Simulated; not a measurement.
Nudged elastic band run: CH5GaO

The input (input.yaml):

```yaml
crystal:
  periodic: [false, false, false]
  atoms:
    - { symbol: Ga, position_ang: [0.643334, -0.008061, -0.105869] }
    - { symbol: C, position_ang: [0.991926, -0.080615, 1.836575] }
    - { symbol: H, position_ang: [0.091817, -0.362625, 2.416705] }
    - { symbol: H, position_ang: [1.796984, -0.813663, 2.050033] }
    - { symbol: H, position_ang: [1.344307, 0.909865, 2.19172] }
    - { symbol: H, position_ang: [1.645866, 0.280999, -1.282636] }
    - { symbol: O, position_ang: [-1.030404, -0.29673, -0.736386] }
    - { symbol: H, position_ang: [-1.676729, -0.475871, -0.028941] }
basis:
  gaussian: { orbitals: def2-SVP }
hamiltonian:
  xc: pbe
  dispersion: d4
neb:
  order_check: false
  images: 5
  f_tol: 0.03
  max_iterations: 60
  final_atoms:
    - { symbol: Ga, position_ang: [-1.64271819, 0.85515717, -1.70602536] }
    - { symbol: C, position_ang: [1.61282083, -0.08938045, 1.66621991] }
    - { symbol: H, position_ang: [0.63817828, -0.06455263, 1.14149858] }
    - { symbol: H, position_ang: [1.64268707, -0.94100681, 2.3723248] }
    - { symbol: H, position_ang: [1.75363179, 0.85283886, 2.22893402] }
    - { symbol: H, position_ang: [2.43154666, -0.19853429, 0.92952136] }
    - { symbol: O, position_ang: [-1.35384554, -0.14920994, -0.20626721] }
    - { symbol: H, position_ang: [-1.27519991, -1.11201292, -0.08500511] }
  initial_path:
    images:
      - { positions_ang: [[0.643334, -0.008061, -0.105869], [0.991926, -0.080615, 1.836575], [0.091817, -0.362625, 2.416705], [1.796984, -0.813663, 2.050033], [1.344307, 0.909865, 2.19172], [1.645866, 0.280999, -1.282636], [-1.030404, -0.29673, -0.736386], [-1.676729, -0.475871, -0.028941]] }
      - { positions_ang: [[0.42951339, -0.00368829, -0.07072269], [1.1321963, -0.05614652, 1.77818541], [0.19828904, -0.34637147, 2.28742593], [1.92359127, -0.78339232, 2.04350805], [1.44558726, 0.94346705, 2.13994071], [1.68489009, 0.1864314, -0.79617478], [-1.20246368, -0.19287526, -0.79033051], [-1.80450268, -0.5941256, -0.25063111]] }
      - { positions_ang: [[0.21569278, 0.00068442, -0.03557639], [1.27246661, -0.03167803, 1.71979582], [0.30476108, -0.33011793, 2.15814686], [2.05019854, -0.75312164, 2.0369831], [1.54686752, 0.97706911, 2.08816142], [1.72391418, 0.09186381, -0.30971356], [-1.37452335, -0.08902053, -0.84427503], [-1.93227636, -0.71238021, -0.47232122]] }
      - { positions_ang: [[0.00187218, 0.00505713, -0.00043008], [1.41273691, -0.00720955, 1.66140623], [0.41123312, -0.3138644, 2.02886779], [2.17680581, -0.72285095, 2.03045815], [1.64814779, 1.01067116, 2.03638212], [1.76293827, -0.00270379, 0.17674766], [-1.54658303, 0.01483421, -0.89821954], [-2.06005004, -0.83063481, -0.69401132]] }
      - { positions_ang: [[-0.54632461, 0.28842381, -0.56896184], [1.47943155, -0.03459985, 1.66301079], [0.4868815, -0.23076048, 1.73307805], [1.99876623, -0.79556957, 2.1444137], [1.68330912, 0.95806039, 2.10056609], [1.98580773, -0.06798062, 0.42767223], [-1.4823372, -0.03984717, -0.66756876], [-1.79843333, -0.92442751, -0.49100925]] }
      - { positions_ang: [[-1.0945214, 0.57179049, -1.1374936], [1.54612619, -0.06199015, 1.66461535], [0.56252989, -0.14765655, 1.43728831], [1.82072665, -0.86828819, 2.25836925], [1.71847045, 0.90544963, 2.16475006], [2.2086772, -0.13325745, 0.6785968], [-1.41809137, -0.09452856, -0.43691798], [-1.53681662, -1.01822022, -0.28800718]] }
      - { positions_ang: [[-1.64271819, 0.85515717, -1.70602536], [1.61282083, -0.08938045, 1.66621991], [0.63817828, -0.06455263, 1.14149858], [1.64268707, -0.94100681, 2.3723248], [1.75363179, 0.85283886, 2.22893402], [2.43154666, -0.19853429, 0.92952136], [-1.35384554, -0.14920994, -0.20626721], [-1.27519991, -1.11201292, -0.08500511]] }
```

Run as:

```bash
$ dft run input.yaml --threads 2 --pin off --max-ram 3072MiB --backend cpu --events-out ev --progress --plain --runs-dir out
```

Output, in part (warnings, iteration lines):

```
NEB end point (image 0): max|allowed force component| = 2.222e-2 eV/Å (the criterion of neb.relax_end_points is 1.000e-2)
NEB end point (image 6): max|allowed force component| = 6.642e-3 eV/Å (the criterion of neb.relax_end_points is 1.000e-2)
NEB iter   1: max|band force component| = 1.965e2 eV/Å  barrier→ = 44.1364 eV  barrier← = 44.3835 eV  Δτ_max = 0.2000 Å  (224 SCF iters)
NEB iter   2: max|band force component| = 8.301e1 eV/Å  barrier→ = 18.8089 eV  barrier← = 19.0560 eV  Δτ_max = 0.2000 Å  (155 SCF iters)
NEB iter   3: max|band force component| = 4.195e1 eV/Å  barrier→ = 8.6853 eV  barrier← = 8.9324 eV  Δτ_max = 0.1998 Å  (162 SCF iters)
NEB iter   4: max|band force component| = 1.915e1 eV/Å  barrier→ = 3.6429 eV  barrier← = 3.8900 eV  Δτ_max = 0.1970 Å  (162 SCF iters)
NEB iter   5: max|band force component| = 1.200e1 eV/Å  barrier→ = 4.0406 eV  barrier← = 4.2877 eV  Δτ_max = 0.1954 Å  (157 SCF iters)
NEB iter   6: max|band force component| = 5.299e0 eV/Å  barrier→ = 4.0946 eV  barrier← = 4.3417 eV  Δτ_max = 0.2000 Å  (158 SCF iters)
NEB iter   7: max|band force component| = 3.228e0 eV/Å  barrier→ = 3.4068 eV  barrier← = 3.6539 eV  Δτ_max = 0.2000 Å  (155 SCF iters)
NEB iter   8: max|band force component| = 3.681e0 eV/Å  barrier→ = 2.7895 eV  barrier← = 3.0366 eV  Δτ_max = 0.1016 Å  (156 SCF iters)
NEB iter   9: max|band force component| = 2.437e0 eV/Å  barrier→ = 2.2733 eV  barrier← = 2.5204 eV  Δτ_max = 0.0999 Å  (140 SCF iters)
NEB iter  10: max|band force component| = 1.566e0 eV/Å  barrier→ = 1.6957 eV  barrier← = 1.9428 eV  Δτ_max = 0.1987 Å  (141 SCF iters)
NEB iter  11: max|band force component| = 1.028e0 eV/Å  barrier→ = 1.2871 eV  barrier← = 1.5342 eV  Δτ_max = 0.1992 Å  (160 SCF iters)
NEB iter  12: max|band force component| = 9.278e-1 eV/Å  barrier→ = 1.0204 eV  barrier← = 1.2675 eV  Δτ_max = 0.2000 Å  (151 SCF iters)
NEB iter  13: max|band force component| = 2.133e0 eV/Å  barrier→ = 0.9378 eV  barrier← = 1.1849 eV  CI = image 1  Δτ_max = 0.1931 Å  (155 SCF iters)
NEB iter  14: max|band force component| = 2.671e0 eV/Å  barrier→ = 1.5895 eV  barrier← = 1.8366 eV  CI = image 1  Δτ_max = 0.2000 Å  (147 SCF iters)
NEB iter  15: max|band force component| = 2.848e0 eV/Å  barrier→ = 1.7300 eV  barrier← = 1.9772 eV  CI = image 1  Δτ_max = 0.2000 Å  (144 SCF iters)
NEB iter  16: max|band force component| = 3.005e0 eV/Å  barrier→ = 2.1126 eV  barrier← = 2.3597 eV  CI = image 1  Δτ_max = 0.1999 Å  (143 SCF iters)
NEB iter  17: max|band force component| = 3.163e0 eV/Å  barrier→ = 2.7819 eV  barrier← = 3.0290 eV  CI = image 1  Δτ_max = 0.1970 Å  (146 SCF iters)
NEB iter  18: max|band force component| = 3.223e0 eV/Å  barrier→ = 3.2113 eV  barrier← = 3.4584 eV  CI = image 1  Δτ_max = 0.1876 Å  (150 SCF iters)
NEB iter  19: max|band force component| = 2.554e0 eV/Å  barrier→ = 3.8362 eV  barrier← = 4.0833 eV  CI = image 1  Δτ_max = 0.2000 Å  (150 SCF iters)
NEB iter  20: max|band force component| = 1.833e0 eV/Å  barrier→ = 4.1256 eV  barrier← = 4.3727 eV  CI = image 1  Δτ_max = 0.1958 Å  (145 SCF iters)
NEB iter  21: max|band force component| = 1.096e0 eV/Å  barrier→ = 4.1728 eV  barrier← = 4.4199 eV  CI = image 1  Δτ_max = 0.1963 Å  (147 SCF iters)
NEB iter  22: max|band force component| = 8.980e-1 eV/Å  barrier→ = 3.9389 eV  barrier← = 4.1860 eV  CI = image 1  Δτ_max = 0.2000 Å  (153 SCF iters)
NEB iter  23: max|band force component| = 9.158e-1 eV/Å  barrier→ = 3.8127 eV  barrier← = 4.0598 eV  CI = image 1  Δτ_max = 0.2000 Å  (147 SCF iters)
NEB iter  24: max|band force component| = 1.501e0 eV/Å  barrier→ = 3.6746 eV  barrier← = 3.9217 eV  CI = image 1  Δτ_max = 0.0994 Å  (146 SCF iters)
NEB iter  25: max|band force component| = 1.391e0 eV/Å  barrier→ = 3.7962 eV  barrier← = 4.0433 eV  CI = image 1  Δτ_max = 0.0500 Å  (142 SCF iters)
NEB iter  26: max|band force component| = 1.088e0 eV/Å  barrier→ = 3.8538 eV  barrier← = 4.1009 eV  CI = image 1  Δτ_max = 0.0998 Å  (144 SCF iters)
NEB iter  27: max|band force component| = 5.232e-1 eV/Å  barrier→ = 3.8713 eV  barrier← = 4.1184 eV  CI = image 1  Δτ_max = 0.1010 Å  (142 SCF iters)
NEB iter  28: max|band force component| = 3.491e-1 eV/Å  barrier→ = 3.7899 eV  barrier← = 4.0370 eV  CI = image 1  Δτ_max = 0.1018 Å  (144 SCF iters)
NEB iter  29: max|band force component| = 3.962e-1 eV/Å  barrier→ = 3.7438 eV  barrier← = 3.9909 eV  CI = image 1  Δτ_max = 0.0509 Å  (141 SCF iters)
NEB iter  30: max|band force component| = 3.706e-1 eV/Å  barrier→ = 3.7188 eV  barrier← = 3.9659 eV  CI = image 1  Δτ_max = 0.0509 Å  (142 SCF iters)
NEB iter  31: max|band force component| = 3.705e-1 eV/Å  barrier→ = 3.6895 eV  barrier← = 3.9366 eV  CI = image 1  Δτ_max = 0.0993 Å  (142 SCF iters)
NEB iter  32: max|band force component| = 4.052e-1 eV/Å  barrier→ = 3.6360 eV  barrier← = 3.8831 eV  CI = image 1  Δτ_max = 0.0987 Å  (140 SCF iters)
NEB iter  33: max|band force component| = 5.287e-1 eV/Å  barrier→ = 3.5856 eV  barrier← = 3.8327 eV  CI = image 1  Δτ_max = 0.0500 Å  (140 SCF iters)
NEB iter  34: max|band force component| = 4.836e-1 eV/Å  barrier→ = 3.5711 eV  barrier← = 3.8182 eV  CI = image 1  Δτ_max = 0.0501 Å  (140 SCF iters)
NEB iter  35: max|band force component| = 4.596e-1 eV/Å  barrier→ = 3.5518 eV  barrier← = 3.7989 eV  CI = image 1  Δτ_max = 0.0999 Å  (144 SCF iters)
NEB iter  36: max|band force component| = 4.456e-1 eV/Å  barrier→ = 3.5223 eV  barrier← = 3.7694 eV  CI = image 1  Δτ_max = 0.0822 Å  (144 SCF iters)
NEB iter  37: max|band force component| = 5.366e-1 eV/Å  barrier→ = 3.4932 eV  barrier← = 3.7403 eV  CI = image 1  Δτ_max = 0.0413 Å  (144 SCF iters)
NEB iter  38: max|band force component| = 5.276e-1 eV/Å  barrier→ = 3.4773 eV  barrier← = 3.7244 eV  CI = image 1  Δτ_max = 0.0414 Å  (131 SCF iters)
NEB iter  39: max|band force component| = 5.246e-1 eV/Å  barrier→ = 3.4712 eV  barrier← = 3.7183 eV  CI = image 1  Δτ_max = 0.0207 Å  (137 SCF iters)
NEB iter  40: max|band force component| = 5.184e-1 eV/Å  barrier→ = 3.4718 eV  barrier← = 3.7189 eV  CI = image 1  Δτ_max = 0.0330 Å  (131 SCF iters)
NEB iter  41: max|band force component| = 4.605e-1 eV/Å  barrier→ = 3.4586 eV  barrier← = 3.7057 eV  CI = image 1  Δτ_max = 0.0413 Å  (137 SCF iters)
NEB iter  42: max|band force component| = 4.429e-1 eV/Å  barrier→ = 3.4512 eV  barrier← = 3.6983 eV  CI = image 1  Δτ_max = 0.0816 Å  (136 SCF iters)
NEB iter  43: max|band force component| = 3.356e-1 eV/Å  barrier→ = 3.4169 eV  barrier← = 3.6640 eV  CI = image 1  Δτ_max = 0.1221 Å  (143 SCF iters)
NEB iter  44: max|band force component| = 3.407e-1 eV/Å  barrier→ = 3.3843 eV  barrier← = 3.6314 eV  CI = image 1  Δτ_max = 0.0622 Å  (144 SCF iters)
NEB iter  45: max|band force component| = 3.381e-1 eV/Å  barrier→ = 3.3623 eV  barrier← = 3.6094 eV  CI = image 1  Δτ_max = 0.0625 Å  (142 SCF iters)
NEB iter  46: max|band force component| = 3.719e-1 eV/Å  barrier→ = 3.3487 eV  barrier← = 3.5958 eV  CI = image 1  Δτ_max = 0.0628 Å  (140 SCF iters)
NEB iter  47: max|band force component| = 2.651e-1 eV/Å  barrier→ = 3.3304 eV  barrier← = 3.5775 eV  CI = image 1  Δτ_max = 0.0626 Å  (142 SCF iters)
NEB iter  48: max|band force component| = 1.673e-1 eV/Å  barrier→ = 3.3209 eV  barrier← = 3.5680 eV  CI = image 1  Δτ_max = 0.0313 Å  (140 SCF iters)
NEB iter  49: max|band force component| = 2.045e-1 eV/Å  barrier→ = 3.3210 eV  barrier← = 3.5681 eV  CI = image 1  Δτ_max = 0.0156 Å  (134 SCF iters)
NEB iter  50: max|band force component| = 2.666e-1 eV/Å  barrier→ = 3.3285 eV  barrier← = 3.5756 eV  CI = image 1  Δτ_max = 0.0078 Å  (136 SCF iters)
NEB iter  51: max|band force component| = 2.540e-1 eV/Å  barrier→ = 3.3305 eV  barrier← = 3.5776 eV  CI = image 1  Δτ_max = 0.0156 Å  (138 SCF iters)
NEB iter  52: max|band force component| = 2.055e-1 eV/Å  barrier→ = 3.3320 eV  barrier← = 3.5791 eV  CI = image 1  Δτ_max = 0.0311 Å  (137 SCF iters)
NEB iter  53: max|band force component| = 2.785e-1 eV/Å  barrier→ = 3.3312 eV  barrier← = 3.5783 eV  CI = image 1  Δτ_max = 0.0313 Å  (136 SCF iters)
NEB iter  54: max|band force component| = 3.186e-1 eV/Å  barrier→ = 3.3247 eV  barrier← = 3.5718 eV  CI = image 1  Δτ_max = 0.0312 Å  (136 SCF iters)
NEB iter  55: max|band force component| = 3.078e-1 eV/Å  barrier→ = 3.3197 eV  barrier← = 3.5668 eV  CI = image 1  Δτ_max = 0.0313 Å  (143 SCF iters)
NEB iter  56: max|band force component| = 2.282e-1 eV/Å  barrier→ = 3.3121 eV  barrier← = 3.5592 eV  CI = image 1  Δτ_max = 0.0313 Å  (143 SCF iters)
NEB iter  57: max|band force component| = 1.956e-1 eV/Å  barrier→ = 3.3071 eV  barrier← = 3.5542 eV  CI = image 1  Δτ_max = 0.0628 Å  (142 SCF iters)
NEB iter  58: max|band force component| = 1.997e-1 eV/Å  barrier→ = 3.3021 eV  barrier← = 3.5492 eV  CI = image 1  Δτ_max = 0.0312 Å  (143 SCF iters)
NEB iter  59: max|band force component| = 1.341e-1 eV/Å  barrier→ = 3.3054 eV  barrier← = 3.5525 eV  CI = image 1  Δτ_max = 0.0157 Å  (141 SCF iters)
NEB iter  60: max|band force component| = 1.082e-1 eV/Å  barrier→ = 3.3066 eV  barrier← = 3.5537 eV  CI = image 1  Δτ_max = 0.0259 Å  (144 SCF iters)
Error: NEB band did not converge after 60 iterations: max|band force component| = 1.08e-1 eV/Å (threshold 3.0e-2); raise `neb.max_iterations` in a new run, which can start from the last band evaluated (`neb.initial_path`, with `crystal.atoms` and `neb.final_atoms` set to its first and last images), …
```

The run ended unconverged. The band didn't meet its force threshold, so its energies are provisional: the largest band force was still 0.11 eV/Å, and over the last iterations the top stayed at 3.31 eV. Neighbouring images lie up to 2.6 Å apart, so the band is torn or far too coarse. The orbitals stay closed-shell, which can raise the energy where a bond breaks towards radicals; this wasn't checked here.

Final band (atoms are numbered from 1 in the order of the input):

```csv
image,path coordinate (Å),energy (kJ/mol),Ga1–C2 (Å),Ga1–H6 (Å),C2–H6 (Å)
0,0.00,0.0,1.97,1.57,3.21
1,2.63,319.0,2.50,1.65,2.12
2,4.10,283.7,2.80,1.75,1.27
3,5.57,-16.9,3.76,2.77,1.11
4,7.04,-19.9,3.73,3.05,1.11
5,8.51,-22.7,4.14,3.90,1.11
6,9.98,-23.8,4.78,4.97,1.11
```

Run time: 2.2 min on 2 threads of AMD EPYC 9R45 96-Core Processor (Zen 5) (shared host), peak memory 0.14 GiB.
